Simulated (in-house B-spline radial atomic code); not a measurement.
Whole-atom quantities along the 77-electron series, configuration 1s2 2s2 2p6 3s2 3p6 3d10 4s2 4p6 4d10 4f14 5s2 5p6 5d3/2(4) 5d5/2(5). Breit and QED terms are first order and not part of the total energy; the density at the nucleus is averaged over the nuclear charge. Computed with a radial B-spline atomic code at the basis-set limit: Dirac-Hartree-Fock, jj configuration that fills j = l - 1/2 first, finite nuclei.

```json
{"ion": "Pt+", "Z": "78", "E/Z² (Eh)": "-3.03", "Σ<r²> (bohr²)": "48.077", "n(0)/Z³ (bohr⁻³)": "3.7843", "Lamb diamagnetic shielding (ppm)": "10543.3", "repulsion over attraction": "0.14722", "Breit energy (eV)": "551.7", "self-energy (eV)": "467.64", "vacuum polarisation (eV)": "-89.298"}
{"ion": "Au2+", "Z": "79", "E/Z² (Eh)": "?", "Σ<r²> (bohr²)": "?", "n(0)/Z³ (bohr⁻³)": "?", "Lamb diamagnetic shielding (ppm)": "?", "repulsion over attraction": "?", "Breit energy (eV)": "?", "self-energy (eV)": "?", "vacuum polarisation (eV)": "?"}
{"ion": "Hg3+", "Z": "80", "E/Z² (Eh)": "-3.0698", "Σ<r²> (bohr²)": "37.24", "n(0)/Z³ (bohr⁻³)": "4.109", "Lamb diamagnetic shielding (ppm)": "10975.6", "repulsion over attraction": "0.14504", "Breit energy (eV)": "603.22", "self-energy (eV)": "516.89", "vacuum polarisation (eV)": "-101.63"}
{"ion": "Tl4+", "Z": "81", "E/Z² (Eh)": "-3.0896", "Σ<r²> (bohr²)": "33.745", "n(0)/Z³ (bohr⁻³)": "4.2874", "Lamb diamagnetic shielding (ppm)": "11194.7", "repulsion over attraction": "0.14386", "Breit energy (eV)": "630.31", "self-energy (eV)": "543.17", "vacuum polarisation (eV)": "-108.38"}
{"ion": "Pb5+", "Z": "82", "E/Z² (Eh)": "-3.1094", "Σ<r²> (bohr²)": "30.907", "n(0)/Z³ (bohr⁻³)": "4.471", "Lamb diamagnetic shielding (ppm)": "11415.9", "repulsion over attraction": "0.14263", "Breit energy (eV)": "658.33", "self-energy (eV)": "570.61", "vacuum polarisation (eV)": "-115.55"}
{"ion": "Bi6+", "Z": "83", "E/Z² (Eh)": "-3.1292", "Σ<r²> (bohr²)": "28.528", "n(0)/Z³ (bohr⁻³)": "4.6668", "Lamb diamagnetic shielding (ppm)": "11639.5", "repulsion over attraction": "0.14137", "Breit energy (eV)": "687.28", "self-energy (eV)": "599.26", "vacuum polarisation (eV)": "-123.17"}
{"ion": "Po7+", "Z": "84", "E/Z² (Eh)": "?", "Σ<r²> (bohr²)": "?", "n(0)/Z³ (bohr⁻³)": "?", "Lamb diamagnetic shielding (ppm)": "?", "repulsion over attraction": "?", "Breit energy (eV)": "?", "self-energy (eV)": "?", "vacuum polarisation (eV)": "?"}
{"ion": "At8+", "Z": "85", "E/Z² (Eh)": "-3.1687", "Σ<r²> (bohr²)": "24.719", "n(0)/Z³ (bohr⁻³)": "5.1015", "Lamb diamagnetic shielding (ppm)": "12094.8", "repulsion over attraction": "0.13877", "Breit energy (eV)": "748.13", "self-energy (eV)": "660.41", "vacuum polarisation (eV)": "-139.9"}
{"ion": "Rn9+", "Z": "86", "E/Z² (Eh)": "?", "Σ<r²> (bohr²)": "?", "n(0)/Z³ (bohr⁻³)": "?", "Lamb diamagnetic shielding (ppm)": "?", "repulsion over attraction": "?", "Breit energy (eV)": "?", "self-energy (eV)": "?", "vacuum polarisation (eV)": "?"}
{"ion": "Fr10+", "Z": "87", "E/Z² (Eh)": "-3.2081", "Σ<r²> (bohr²)": "21.766", "n(0)/Z³ (bohr⁻³)": "5.5216", "Lamb diamagnetic shielding (ppm)": "12561", "repulsion over attraction": "0.1361", "Breit energy (eV)": "813.03", "self-energy (eV)": "727.01", "vacuum polarisation (eV)": "-158.67"}
```

(1) Fill in the row of Au2+.

(2) Fill in the row of Po7+.

(3) Fill in the row of Rn9+.

(4) With what power of Z does the column «vacuum polarisation (eV)» change over this range?

Results:

(1) E/Z² (Eh): -3.0499; Σ<r²> (bohr²): 41.753; n(0)/Z³ (bohr⁻³): 3.9448; Lamb diamagnetic shielding (ppm): 10758.6; repulsion over attraction: 0.14617; Breit energy (eV): 577.02; self-energy (eV): 491.73; vacuum polarisation (eV): -95.282.

(2) E/Z² (Eh): -3.149; Σ<r²> (bohr²): 26.492; n(0)/Z³ (bohr⁻³): 4.8648; Lamb diamagnetic shielding (ppm): 11865.7; repulsion over attraction: 0.14008; Breit energy (eV): 717.2; self-energy (eV): 629.18; vacuum polarisation (eV): -131.26.

(3) E/Z² (Eh): -3.1884; Σ<r²> (bohr²): 23.157; n(0)/Z³ (bohr⁻³): 5.2728; Lamb diamagnetic shielding (ppm): 12326.1; repulsion over attraction: 0.13744; Breit energy (eV): 780.04; self-energy (eV): 692.98; vacuum polarisation (eV): -148.93.

(4) A fit of the logarithm of its size against log Z from Z = 78 to 87 has slope 5.26.

Run times: 10 timed runs behind this took 0.94 to 1.7 s of wall time each (median 1.2 s), on one thread (processor not recorded).
